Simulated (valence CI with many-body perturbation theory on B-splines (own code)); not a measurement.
# E1 transitions of Cf84+

Method: valence CI with perturbative core correlation (CI+MBPT): four valence electrons over a frozen Dirac-Fock core [Ne], radial functions for each j: 11 s, 11 p, 9 d, 7 f, 5 g, 2 h, 1 i, with the one-electron correlation potential Σ1, the two-electron term Σ2, the three-electron term Σ3, Breit, model QED; selected CI, second order for the rest (own B-spline code, finite nucleus).

No measured spectrum was set against this ion. As an estimate, large intervals hold to a few tenths of a per cent, small ones and those within an open d or f shell to about a per cent.

Lines 201 to 250 of 280 in falling wavelength, among levels below 290.09 Ry, chosen from the strongest by gf and those to the six lowest levels. Wavelengths and rates use the calculated energies. Electric multipoles are in the length gauge, E1 and E2 with the static RPA response of the core. Weak lines are less certain than strong ones. Lines between different terms over intervals too small for the method are left out, as are lines whose strength nearly cancels. The highest levels of a list are the least certain.

Levels are named by their leading jj configuration (3d3/2^4 stands for four electrons in 3d with j = 3/2), which in mixed levels can hold well under half, so a name can repeat and another be missing. Letters in brackets count levels of one name in rising energy.

| λ vac (Å) | Upper | Lower | A (s⁻¹) | S (a.u.) with core polarisation | S without |
| --- | --- | --- | --- | --- | --- |
| 6.834 | (3s^2 3d3/2 3d5/2) J=2 | (3s^2 3p1/2 3d5/2) J=2 | 4.58e+13 | 3.61e-02 | 3.65e-02 |
| 6.833 | (3s^2 3d3/2^2) J=0 [a] | (3s 3p1/2^2 3p3/2) J=1 | 4.52e+13 | 7.12e-03 | 7.20e-03 |
| 6.828 | (3s^2 3p3/2 3d3/2) J=1 | (3s^2 3p1/2 3p3/2) J=1 | 5.94e+13 | 2.80e-02 | 2.83e-02 |
| 6.828 | (3s^2 3p3/2 3d3/2) J=0 | (3s^2 3p1/2 3p3/2) J=1 | 4.87e+13 | 7.65e-03 | 7.74e-03 |
| 6.818 | (3s^2 3p3/2 3d3/2) J=2 | (3s^2 3p1/2 3p3/2) J=1 | 1.93e+13 | 1.51e-02 | 1.53e-02 |
| 6.815 | (3s^2 3p1/2 3d3/2) J=1 | (3s^2 3p1/2^2) J=0 | 6.99e+13 | 3.27e-02 | 3.31e-02 |
| 6.811 | (3s^2 3d3/2 3d5/2) J=1 | (3s^2 3p1/2 3d5/2) J=2 | 5.72e+13 | 2.68e-02 | 2.71e-02 |
| 6.810 | (3s 3p1/2 3d3/2^2) J=1 [b] | (3s 3p1/2^2 3d3/2) J=1 | 4.10e+13 | 1.92e-02 | 1.94e-02 |
| 6.792 | (3s 3p1/2 3d3/2^2) J=2 [c] | (3s 3p1/2^2 3d3/2) J=1 | 1.22e+13 | 9.44e-03 | 9.55e-03 |
| 6.756 | (3s 3p1/2 3p3/2 3d3/2) J=2 [d] | (3s 3p1/2^2 3p3/2) J=2 | 1.51e+13 | 1.15e-02 | 1.16e-02 |
| 6.734 | (3s 3p1/2 3p3/2 3d3/2) J=1 [d] | (3s 3p1/2^2 3p3/2) J=2 | 4.29e+11 | 1.94e-04 | 1.96e-04 |
| 6.698 | (3s^2 3d3/2^2) J=2 | (3s^2 3p1/2 3d3/2) J=2 | 2.78e+13 | 2.06e-02 | 2.08e-02 |
| 6.665 | (3s^2 3d3/2^2) J=2 | (3s 3p1/2^2 3p3/2) J=1 | 5.86e+09 | 4.28e-06 | 4.28e-06 |
| 6.554 | (3s^2 3d3/2^2) J=2 | (3s 3p1/2^2 3p3/2) J=2 | 7.46e+11 | 5.18e-04 | 5.24e-04 |
| 6.539 | (3s^2 3d3/2^2) J=0 [b] | (3s 3p1/2^2 3p3/2) J=1 | 6.45e+11 | 8.90e-05 | 9.00e-05 |
| 6.189 | (3s 3p1/2 3p3/2 3d5/2) J=2 [a] | (3s^2 3p1/2 3d3/2) J=2 | 8.87e+09 | 5.19e-06 | 5.25e-06 |
| 6.162 | (3s 3p1/2 3p3/2 3d5/2) J=2 [a] | (3s 3p1/2^2 3p3/2) J=1 | 6.20e+10 | 3.58e-05 | 3.62e-05 |
| 6.150 | (3s 3p1/2 3p3/2 3d5/2) J=3 [a] | (3s^2 3p1/2 3d3/2) J=2 | 3.02e+09 | 2.42e-06 | 2.45e-06 |
| 6.104 | (3s 3p1/2 3p3/2 3d5/2) J=3 [b] | (3s^2 3p1/2 3d3/2) J=2 | 1.71e+09 | 1.34e-06 | 1.36e-06 |
| 6.093 | (3s 3p1/2 3p3/2 3d5/2) J=1 [a] | (3s^2 3p1/2 3d3/2) J=2 | 7.94e+10 | 2.66e-05 | 2.69e-05 |
| 6.069 | (3s 3p1/2 3p3/2 3d5/2) J=2 [b] | (3s^2 3p1/2 3d3/2) J=2 | 3.71e+11 | 2.05e-04 | 2.07e-04 |
| 6.066 | (3s 3p1/2 3p3/2 3d5/2) J=1 [a] | (3s 3p1/2^2 3p3/2) J=1 | 4.18e+11 | 1.38e-04 | 1.40e-04 |
| 6.066 | (3s 3p1/2 3p3/2 3d5/2) J=2 [a] | (3s 3p1/2^2 3p3/2) J=2 | 3.17e+11 | 1.75e-04 | 1.77e-04 |
| 6.045 | (3s 3p1/2 3p3/2 3d5/2) J=3 [c] | (3s^2 3p1/2 3d3/2) J=2 | 1.74e+10 | 1.33e-05 | 1.35e-05 |
| 6.043 | (3s 3p1/2 3p3/2 3d5/2) J=2 [b] | (3s 3p1/2^2 3p3/2) J=1 | 2.19e+11 | 1.19e-04 | 1.20e-04 |
| 6.028 | (3s 3p1/2 3p3/2 3d5/2) J=3 [a] | (3s 3p1/2^2 3p3/2) J=2 | 1.54e+11 | 1.16e-04 | 1.18e-04 |
| 6.024 | (3s 3p1/2 3p3/2 3d5/2) J=1 [b] | (3s^2 3p1/2 3d3/2) J=2 | 9.59e+08 | 3.10e-07 | 3.16e-07 |
| 6.003 | (3s^2 3p3/2 3d5/2) J=2 | (3s^2 3p1/2 3p3/2) J=2 | 1.43e+11 | 7.64e-05 | 7.73e-05 |
| 5.998 | (3s 3p1/2 3p3/2 3d5/2) J=1 [b] | (3s 3p1/2^2 3p3/2) J=1 | 9.00e+10 | 2.87e-05 | 2.91e-05 |
| 5.984 | (3s 3p1/2 3p3/2 3d5/2) J=3 [b] | (3s 3p1/2^2 3p3/2) J=2 | 7.81e+09 | 5.79e-06 | 5.86e-06 |
| 5.974 | (3s 3p1/2 3p3/2 3d5/2) J=2 [c] | (3s^2 3p1/2 3d3/2) J=2 | 1.28e+10 | 6.72e-06 | 6.79e-06 |
| 5.974 | (3s 3p1/2 3p3/2 3d5/2) J=1 [a] | (3s 3p1/2^2 3p3/2) J=2 | 8.76e+09 | 2.76e-06 | 2.80e-06 |
| 5.970 | (3s 3p1/2 3p3/2 3d5/2) J=1 [c] | (3s^2 3p1/2 3d3/2) J=2 | 1.75e+10 | 5.53e-06 | 5.58e-06 |
| 5.970 | (3s 3p1/2 3p3/2 3d5/2) J=3 [d] | (3s^2 3p1/2 3d3/2) J=2 | 9.20e+06 | 6.76e-09 | 7.16e-09 |
| 5.969 | (3s^2 3p3/2 3d5/2) J=2 | (3s^2 3p1/2 3p3/2) J=1 | 2.86e+09 | 1.50e-06 | 1.52e-06 |
| 5.951 | (3s 3p1/2 3p3/2 3d5/2) J=2 [b] | (3s 3p1/2^2 3p3/2) J=2 | 3.67e+11 | 1.91e-04 | 1.93e-04 |
| 5.948 | (3s 3p1/2 3p3/2 3d5/2) J=2 [c] | (3s 3p1/2^2 3p3/2) J=1 | 1.32e+11 | 6.86e-05 | 6.94e-05 |
| 5.944 | (3s 3p1/2 3p3/2 3d5/2) J=1 [c] | (3s 3p1/2^2 3p3/2) J=1 | 2.76e+10 | 8.58e-06 | 8.68e-06 |
| 5.935 | (3s 3p1/2 3p3/2 3d5/2) J=0 | (3s 3p1/2^2 3p3/2) J=1 | 1.49e+12 | 1.54e-04 | 1.56e-04 |
| 5.928 | (3s 3p1/2 3p3/2 3d5/2) J=3 [c] | (3s 3p1/2^2 3p3/2) J=2 | 5.01e+11 | 3.60e-04 | 3.65e-04 |
| 5.926 | (3s^2 3p3/2 3d5/2) J=3 | (3s^2 3p1/2 3p3/2) J=2 | 2.49e+09 | 1.79e-06 | 1.80e-06 |
| 5.925 | (3s 3p1/2 3p3/2 3d5/2) J=2 [d] | (3s^2 3p1/2 3d3/2) J=2 | 5.72e+09 | 2.94e-06 | 2.97e-06 |
| 5.907 | (3s 3p1/2 3p3/2 3d5/2) J=1 [b] | (3s 3p1/2^2 3p3/2) J=2 | 2.23e+11 | 6.81e-05 | 6.88e-05 |
| 5.900 | (3s 3p1/2 3p3/2 3d5/2) J=2 [d] | (3s 3p1/2^2 3p3/2) J=1 | 1.20e+11 | 6.07e-05 | 6.14e-05 |
| 5.879 | (3s^2 3p3/2 3d5/2) J=1 | (3s^2 3p1/2 3p3/2) J=2 | 2.15e+11 | 6.47e-05 | 6.54e-05 |
| 5.859 | (3s 3p1/2 3p3/2 3d5/2) J=2 [c] | (3s 3p1/2^2 3p3/2) J=2 | 4.65e+10 | 2.31e-05 | 2.34e-05 |
| 5.855 | (3s 3p1/2 3p3/2 3d5/2) J=1 [c] | (3s 3p1/2^2 3p3/2) J=2 | 1.49e+10 | 4.41e-06 | 4.45e-06 |
| 5.855 | (3s 3p1/2 3p3/2 3d5/2) J=3 [d] | (3s 3p1/2^2 3p3/2) J=2 | 2.01e+09 | 1.39e-06 | 1.40e-06 |
| 5.846 | (3s^2 3p3/2 3d5/2) J=1 | (3s^2 3p1/2 3p3/2) J=1 | 1.29e+10 | 3.80e-06 | 3.85e-06 |
| 5.829 | (3s^2 3d3/2 3d5/2) J=3 | (3s^2 3p1/2 3d3/2) J=2 | 1.56e+07 | 1.07e-08 | 1.03e-08 |

Cost: the run behind this needed 3.1 min (wall time) on one thread of Intel Xeon 6975P-C (Granite Rapids). The host was shared with other jobs, which can slow a run.
